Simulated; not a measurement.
Program: an electronic-structure code.

Input file:

```yaml
crystal:
  lattice:
    - [7.78, 0.0, 0.0]
    - [0.0, 5.501291, 0.0]
    - [0.0, 0.0, 16.125968]
  atoms:
    - { symbol: Pd, position: [0.25, 0.25, 0.0620118] }
    - { symbol: Pd, position: [0.75, 0.25, 0.0620118] }
    - { symbol: Pd, position: [0.25, 0.75, 0.0620118] }
    - { symbol: Pd, position: [0.75, 0.75, 0.0620118] }
    - { symbol: Pd, position: [-0.00234301, 0.00142069, 0.14433964] }
    - { symbol: Pd, position: [0.50235466, 0.00141381, 0.14433519] }
    - { symbol: Pd, position: [-0.00218416, 0.49879519, 0.14436494] }
    - { symbol: Pd, position: [0.50219631, 0.49878724, 0.1443583] }
    - { symbol: Pd, position: [0.24998037, 0.25027374, 0.23465156] }
    - { symbol: Pd, position: [0.75000487, 0.25018696, 0.23865913] }
    - { symbol: Pd, position: [0.24996024, 0.75050421, 0.22866664] }
    - { symbol: Pd, position: [0.74999782, 0.75001223, 0.2360528] }
    - { symbol: Pd, position: [0.00097097, 0.00187176, 0.31967068] }
    - { symbol: Pd, position: [0.49904269, 0.001886, 0.31967514] }
    - { symbol: Pd, position: [0.00105393, 0.49895802, 0.31952093] }
    - { symbol: Pd, position: [0.49891575, 0.49896467, 0.31952281] }
    - { symbol: Pd, position: [0.24999604, -0.24999609, 0.39565665] }
basis:
  ecutwfc: 420.0
kpoints:
  mp_grid: { grid: [2, 3, 1] }
hamiltonian:
  xc: pbe
scf:
  occupations: { method: fermi_dirac, width: 0.15 }
  lower_state_search: "off"
  max_iter: 85
neb:
  images: 3
  f_tol: 0.05
  max_iterations: 8
  order_check: false
  constraints: [{ sites: [0, 1, 2, 3] }]
  final_atoms:
    - { symbol: Pd, position: [0.25, 0.25, 0.0620118] }
    - { symbol: Pd, position: [0.75, 0.25, 0.0620118] }
    - { symbol: Pd, position: [0.25, 0.75, 0.0620118] }
    - { symbol: Pd, position: [0.75, 0.75, 0.0620118] }
    - { symbol: Pd, position: [-0.00234301, 0.00142069, 0.14433964] }
    - { symbol: Pd, position: [0.50235466, 0.00141381, 0.14433519] }
    - { symbol: Pd, position: [-0.00218416, 0.49879519, 0.14436494] }
    - { symbol: Pd, position: [0.50219631, 0.49878724, 0.1443583] }
    - { symbol: Pd, position: [0.24998037, 0.25027374, 0.23465156] }
    - { symbol: Pd, position: [0.75000487, 0.25018696, 0.23865913] }
    - { symbol: Pd, position: [0.24996024, 0.75050421, 0.22866664] }
    - { symbol: Pd, position: [0.74999782, 0.75001223, 0.2360528] }
    - { symbol: Pd, position: [0.00097097, 0.00187176, 0.31967068] }
    - { symbol: Pd, position: [0.49904269, 0.001886, 0.31967514] }
    - { symbol: Pd, position: [0.00105393, 0.49895802, 0.31952093] }
    - { symbol: Pd, position: [0.49891575, 0.49896467, 0.31952281] }
    - { symbol: Pd, position: [0.24999604, -0.24999609, 0.39565665] }
```

Command:

```bash
$ dft run input.yaml --threads 4 --pin off --max-ram 10240MiB --backend cpu --events-out ev --progress --plain --runs-dir out
```

Question: What does the program answer?

Answer: The program refused the input.

```
Error: invalid value for `neb.final_atoms`: is identical to crystal.atoms — the two endpoints must differ for a path to exist
```

Run time: the PBE path search behind this (17 atoms in its input) lasted 0.02 s of wall time on 4 threads of Intel Xeon Platinum 8488C (Sapphire Rapids). The host was shared, and the program was a development build.
